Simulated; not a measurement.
A set of 12 reactions (redistribution), with CCSD(T)/CBS values in kJ/mol:

```csv
reaction,ΔE
`[CH3][Sn][OH]` + `O[SiH2][SiH2]Br` → `[CH3][Sn][Br]` + `O[SiH2][SiH2]O`,-69.1
`B[SiH](S)[SiH2]C` + `CS[SiH](Cl)Cl` → `C[SiH2]S[SiH](Cl)Cl` + `B[SiH](C)S`,-116.2
`BN([SiH3])[SiH2]F` + `CC[SiH2]S` → `F[SiH2][SiH2]S` + `BN([SiH3])CC`,131.4
`[CH3][AlH][SiH2]Cl` + `O[SiH2]OCF` → `O[SiH2]O[SiH2]Cl` + `[CH3][AlH][CH2]F`,-148.9
`CC1OB1O` + `NC(N)(N)[SiH3]` → `CC1OB1N` + `NC(N)(O)[SiH3]`,6.7
`[NH2][GeH2][NH2]` + `N=C[SiH2]N` → `[NH2][GeH]([NH2])[NH2]` + `N=C[SiH3]`,28.8
`C[NH][GeH2][NH]C` + `C[CH2][GeH3]` → `C[NH][GeH2][CH3]` + `CN[CH2][GeH3]`,52.6
`BS` + `F[SiH](S)I` → `SBS` + `F[SiH2]I`,-9.1
`C#[C][Al]([F])[F]` + `C=C[CH2][GeH2][F]` → `C=C[CH2][Al]([F])[F]` + `C#[C][GeH2][F]`,38.0
`O[SiH]([SiH3])Cl` + `[OH][Ge]([OH])([SiH3])[GeH3]` → `O[SiH]([SiH3])[GeH3]` + `[OH][Ge]([OH])([SiH3])[Cl]`,27.4
`[SiH3]/C=[CH]\[GaH2]` + `CCO[SiH2]C` → `CC[O][GaH2]` + `C[SiH2]/C=C/[SiH3]`,28.0
`C[CH2][Cd][Cl]` + `CS[SiH2]O` → `C[S][Cd][Cl]` + `CC[SiH2]O`,-25.0
```

Program: an electronic-structure code. Geometries: PBE0-D4/def2-TZVP. ΔE: electronic, gas phase. CBS: MP2 limit from def2 TZ/QZ plus the TZ coupled-cluster correction, frozen cores. This one scheme is used for every species. Double bonds are as drawn, so ΔE can hold a change between cis and trans. DFT in def2-TZVPP. B3LYP here is the variant with VWN-RPA as its local correlation; programs differ in this. def2 core potentials past Kr. For Br, Cd, Ga, Ge, I, Sn outer-core shells are correlated without core-valence functions, which leaves a few kJ/mol of doubt a bond. Scalar relativity is left out up to krypton. Each species was taken in one conformer, which may not be the lowest.

Question: Give the mean, mean absolute and largest difference (level minus CCSD(T)/CBS, kJ/mol) for: PBE-D4, r2SCAN-D4, PBE0-D4, B3LYP-D4, ωB97X-V, ωB97M-V, r2SCAN, B3LYP, HF/def2-TZVPP, MP2/def2-TZVPP, SCS-MP2/def2-TZVPP, MP2/def2-QZVPP, HF/CBS(def2), MP2/CBS(def2). (Best estimate.)

Answer: The calculation gave: 
```json
{"level": "PBE-D4", "mean": "0.0", "mean absolute": "10.7", "largest": "26.9"}
{"level": "r2SCAN-D4", "mean": "-1.2", "mean absolute": "4.9", "largest": "-11.2"}
{"level": "PBE0-D4", "mean": "-0.8", "mean absolute": "6.9", "largest": "20.9"}
{"level": "B3LYP-D4", "mean": "-1.3", "mean absolute": "3.9", "largest": "-9.4"}
{"level": "ωB97X-V", "mean": "-1.5", "mean absolute": "3.8", "largest": "9.7"}
{"level": "ωB97M-V", "mean": "-1.3", "mean absolute": "2.5", "largest": "-7.8"}
{"level": "r2SCAN", "mean": "-1.2", "mean absolute": "5.1", "largest": "-11.4"}
{"level": "B3LYP", "mean": "-1.7", "mean absolute": "5.5", "largest": "10.7"}
{"level": "HF/def2-TZVPP", "mean": "-3.9", "mean absolute": "7.9", "largest": "-24.9"}
{"level": "MP2/def2-TZVPP", "mean": "0.1", "mean absolute": "4.2", "largest": "12.7"}
{"level": "SCS-MP2/def2-TZVPP", "mean": "-0.3", "mean absolute": "3.2", "largest": "8.3"}
{"level": "MP2/def2-QZVPP", "mean": "0.1", "mean absolute": "4.2", "largest": "10.5"}
{"level": "HF/CBS(def2)", "mean": "-4.0", "mean absolute": "8.4", "largest": "-24.2"}
{"level": "MP2/CBS(def2)", "mean": "0.2", "mean absolute": "4.2", "largest": "-12.0"}
```

The largest T1 diagnostic in the set is 0.016, for `[CH3][Sn][OH]` (customary mark 0.02).

CCSD(T)/CBS is a level of theory with its own doubt, and the functionals carry their triple-zeta basis error, so these figures describe this set and don't rank the functionals.

Wall-clock times of runs on species here (5 to 15 atoms): PBE-D4/def2-TZVPP single point (48 runs), 0.66 to 16 s each on 2 to 4 threads, plus one NVIDIA H100 GPU for 4 of the runs; B3LYP-D4/def2-TZVPP single point (48 runs), 0.75 to 16 s each on 2 to 4 threads, plus one NVIDIA H100 GPU for 4 of the runs; wB97X-V/def2-TZVPP single point (48 runs), 1.6 to 22 s each on 2 to 4 threads, plus one NVIDIA H100 GPU for 4 of the runs; CCSD(T)/def2-QZVPP single point (4 runs), 9 to 23 s each on 2 threads, plus one NVIDIA H100 GPU for 3 of the runs; PBE0-D4/def2-TZVP relaxation (48 runs), 4.1 s to 7.7 min each on 2 to 4 threads, plus one NVIDIA H100 GPU for 4 of the runs; PBE0-D4/def2-TZVP vibrational analysis (36 runs), 8 s to 8.4 min each on 2 to 4 threads. They ran on various AMD EPYC, Arm Neoverse and Intel Xeon processors (where recorded). Some hosts and some GPUs were shared, and the program was a development build.
